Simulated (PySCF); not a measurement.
## 29Si chemical shifts

All values are calculated (PySCF): GIAO PBE0/pcSseg-1 shieldings, GFN2-xTB geometry. No relativistic terms, one conformer, in vacuum, one averaged value for each set of equivalent atoms.

Shieldings were converted by a linear fit to measured shifts: 29Si: δ = 279.94 − 0.822σ (rms 8.9 ppm, 72 shifts, 25.8 ppm with the 6 outliers that the fit left out vs TMS, solution or neat liquid). Occasional misses reach two or three times the rms, and more in compound classes unlike the fitted ones.

Question: Give the 29Si shifts of `NCC[SiH2][SiH2]F`, `C#C[Si@@H]1C[Si@H](Cl)CN1C`, `Cl/C1=C/[SiH2]/C=C\CN[SiH2]1`, `C[C@]([SiH3])(Cl)CCF`, `CC[Si@](C)(Cl)CF`, `O=C[SiH2][C@@H](C=O)[SiH2]P`.

Answer: 
```json
{"compound": "[NH2:1][CH2:2][CH2:3][SiH2:4][SiH2:5][F:6]", "environment": "Si5: silicon bonded to F, Si, 2 H", "δ (ppm)": "-45.8"}
{"compound": "[NH2:1][CH2:2][CH2:3][SiH2:4][SiH2:5][F:6]", "environment": "Si4: silicon bonded to C, Si, 2 H", "δ (ppm)": "-76.9"}
{"compound": "[CH:1]#[C:2][Si@@H:3]1[CH2:4][Si@H:5]([Cl:6])[CH2:7][N:8]1[CH3:9]", "environment": "Si5: silicon bonded to 2 C, Cl, H, in a 5-membered ring", "δ (ppm)": "6.3"}
{"compound": "[CH:1]#[C:2][Si@@H:3]1[CH2:4][Si@H:5]([Cl:6])[CH2:7][N:8]1[CH3:9]", "environment": "Si3: silicon bonded to 2 C, N, H, in a 5-membered ring", "δ (ppm)": "-32.7"}
{"compound": "[Cl:1]/[C:2]1=[CH:3]/[SiH2:4]/[CH:5]=[CH:6]\\[CH2:7][NH:8][SiH2:9]1", "environment": "Si9: silicon bonded to C, N, 2 H, in a 8-membered ring", "δ (ppm)": "-40.5"}
{"compound": "[Cl:1]/[C:2]1=[CH:3]/[SiH2:4]/[CH:5]=[CH:6]\\[CH2:7][NH:8][SiH2:9]1", "environment": "Si4: silicon bonded to 2 C, 2 H, in a 8-membered ring", "δ (ppm)": "-60.8"}
{"compound": "C[C@]([SiH3])(Cl)CCF", "environment": "silicon bonded to C, 3 H", "δ (ppm)": "-47.3"}
{"compound": "CC[Si@](C)(Cl)CF", "environment": "silicon bonded to 3 C, Cl", "δ (ppm)": "9.1"}
{"compound": "[O:1]=[CH:2][SiH2:3][C@@H:4]([CH:5]=[O:6])[SiH2:7][PH2:8]", "environment": "Si7: silicon bonded to C, P, 2 H", "δ (ppm)": "-44.3"}
{"compound": "[O:1]=[CH:2][SiH2:3][C@@H:4]([CH:5]=[O:6])[SiH2:7][PH2:8]", "environment": "Si3: silicon bonded to 2 C, 2 H", "δ (ppm)": "-60.9"}
```

Run times: 6 timed runs behind this (PBE0/pcSseg-1 NMR shielding; inputs of 16 to 19 atoms) needed 22 to 91 s of wall time each (median 53 s), on one thread of Arm Neoverse N1 or Arm Neoverse V1. The hosts were shared, so the times are rough.
